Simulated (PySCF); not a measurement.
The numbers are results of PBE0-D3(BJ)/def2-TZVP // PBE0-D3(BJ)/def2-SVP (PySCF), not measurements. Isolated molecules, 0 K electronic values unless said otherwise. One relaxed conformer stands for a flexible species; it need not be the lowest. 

Reference species (SMILES): `C[CH2][Ga]([CH2]C)[CH2]C` (neutral, multiplicity 1).

| Quantity | Value |
|---|---|
| S1 oscillator strength | 0.000 |
| LUMO | -0.52 eV |

Changed species: `C[O][Ga]([O]C)[O]C` (0 of 3 OCH3 replaced by C2H5; the reference has 3 of 3 OCH3 replaced by C2H5).

Give the shifts of the S1 oscillator strength and LUMO.

the S1 oscillator strength hardly moves; the LUMO falls by 0.15 eV, to -0.67 eV.
